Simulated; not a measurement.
Values are calculated unless marked as measured or tabulated.
All-electron atom: the cadmium ion Cd+ in [Kr] 4d10 5s1. Code: a radial shooting solver on a logarithmic mesh with Libxc functionals. Model: scalar-relativistic Kohn-Sham, PBE, spin-polarised, spherical densities, point nucleus; open shells are filled with parallel spins first (spin-orbit coupling, left out, can overturn this in heavy ions).

Unscreened Slater integrals over Kohn-Sham orbitals (hartree). They are taken over the spin-up orbitals.

| integral | value |
|---|---|
| F0(5s,5s) | 0.34171 |
| F0(5s,4d) | 0.41879 |
| G2(5s,4d) | 0.066933 |
| F0(5s,4p) | 0.43292 |
| G1(5s,4p) | 0.025310 |
| F0(5s,4s) | 0.43618 |
| G0(5s,4s) | 0.016577 |
| F0(4d,4d) | 0.71286 |
| F2(4d,4d) | 0.35083 |
| F4(4d,4d) | 0.22817 |
| F0(4d,4p) | 0.80443 |
| F2(4d,4p) | 0.39334 |
| G1(4d,4p) | 0.49474 |
| G3(4d,4p) | 0.30171 |
| F0(4d,4s) | 0.82963 |
| G2(4d,4s) | 0.36393 |
| F0(4p,4p) | 0.93680 |
| F2(4p,4p) | 0.49037 |
| F0(4p,4s) | 0.97632 |
| G1(4p,4s) | 0.66212 |
| F0(4s,4s) | 1.0218 |

Timing: the calculation behind this took 0.22 s on one thread of AMD EPYC 7R43. The host was shared with other jobs, which can slow a run.
